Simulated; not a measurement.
The numbers below are computed, except where a source is named.
All-electron atom: the lawrencium ion Lr38+ in [Kr] 4d10 4f14 5s2 5p3. Code: a radial shooting solver on a logarithmic mesh with Libxc functionals. Model: scalar-relativistic Kohn-Sham, PBEsol, spin-polarised, spherical densities, finite nucleus; open shells are filled with parallel spins first (spin-orbit coupling, left out, can overturn this in heavy ions); Fermi nuclear charge, rms radius 5.95 fm (estimated from 0.836 A^(1/3) + 0.57 fm).

Unscreened Slater integrals over Kohn-Sham orbitals (eV). They are taken over the spin-up orbitals.

integral,value
"F0(5p,5p)",44.653
"F2(5p,5p)",23.924
"F0(5p,5s)",46.545
"G1(5p,5s)",30.351
"F0(5p,4f)",54.411
"F2(5p,4f)",18.237
"G2(5p,4f)",5.3774
"G4(5p,4f)",5.1409
"F0(5p,4d)",53.930
"F2(5p,4d)",18.921
"G1(5p,4d)",5.3514
"G3(5p,4d)",5.5016
"F0(5s,5s)",48.866
"F0(5s,4f)",58.392
"G3(5s,4f)",6.7954
"F0(5s,4d)",57.824
"G2(5s,4d)",7.3424
"F0(4f,4f)",87.927
"F2(4f,4f)",46.335
"F4(4f,4f)",30.172
"F6(4f,4f)",22.053
"F0(4f,4d)",84.488
"F2(4f,4d)",42.074
"F4(4f,4d)",27.300
"G1(4f,4d)",44.320
"G3(4f,4d)",30.138
"G5(4f,4d)",22.008
"F0(4d,4d)",82.725
"F2(4d,4d)",42.152
"F4(4d,4d)",28.568

Derived for the open shells (J is the average intra-shell exchange parameter used in DFT+U). 5p: J = F2/5 = 4.785 eV.

The calculation behind this took 0.24 s of wall time on one thread (processor not recorded).
